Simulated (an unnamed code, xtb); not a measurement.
**Two isomers of F2H4Si3**

Structure a: `F[Si][SiH2][SiH2]F`, a singlet. Structure b: `F[SiH](F)[SiH2][SiH]`, a singlet. Both are isolated molecules in the gas phase, relaxed with B3LYP-D3(BJ)/def2-SVP; each stands in its lowest conformer found.

Task: Estimate E(b) − E(a) at the level CCSD(T)/def2-SVP + ΔMP2/def2-TZVPP.

Result: Too close to call at this level: CCSD(T)/def2-SVP + ΔMP2/def2-TZVPP gives E(b) − E(a) = −0.93 kcal/mol.

How the difference moves with the method:

```json
{"level": "B3LYP-D3(BJ)/def2-SVP", "geometry": "B3LYP-D3(BJ)/def2-SVP", "E(b) − E(a) (kcal/mol)": "−1.98", "departure from the last row (kcal/mol)": "−1.06", "job, with rough time for the two": "optimisation, 2 min"}
{"level": "HF/def2-SVP", "geometry": "B3LYP-D3(BJ)/def2-SVP", "E(b) − E(a) (kcal/mol)": "+0.24", "departure from the last row (kcal/mol)": "+1.16", "job, with rough time for the two": "part of the CCSD(T) run"}
{"level": "MP2/def2-SVP", "geometry": "B3LYP-D3(BJ)/def2-SVP", "E(b) − E(a) (kcal/mol)": "−2.46", "departure from the last row (kcal/mol)": "−1.53", "job, with rough time for the two": "part of the CCSD(T) run"}
{"level": "CCSD(T)/def2-SVP", "geometry": "B3LYP-D3(BJ)/def2-SVP", "E(b) − E(a) (kcal/mol)": "−1.65", "departure from the last row (kcal/mol)": "−0.73", "job, with rough time for the two": "single point"}
{"level": "CCSD(T)/def2-SVP + ΔMP2/def2-TZVPP", "geometry": "B3LYP-D3(BJ)/def2-SVP", "E(b) − E(a) (kcal/mol)": "−0.93", "departure from the last row (kcal/mol)": "", "job, with rough time for the two": "single point, 30 s"}
```

As drawn, both hold the same kinds of bond in the same numbers.

The largest departure from CCSD(T)/def2-SVP + ΔMP2/def2-TZVPP is that of MP2/def2-SVP, 1.53 kcal/mol. Levels run at GFN2-xTB geometries aren't shown. The last row adds to CCSD(T) the change of the MP2 difference between the two basis sets, here +0.73 kcal/mol.

With harmonic frequencies from B3LYP-D3(BJ)/def2-SVP (ideal gas, rigid rotor, one conformer each, 400 K, 1 atm): on the last row, ΔE + ΔZPE = −0.85 kcal/mol. A mode under 50 cm⁻¹ makes harmonic enthalpies and free energies unreliable, so none is given.

The correlated steps freeze 17 core orbitals. Run with the unnamed code; the last row on 2 threads of AMD EPYC 7R43 64-Core Processor (Zen 3) on a shared host.
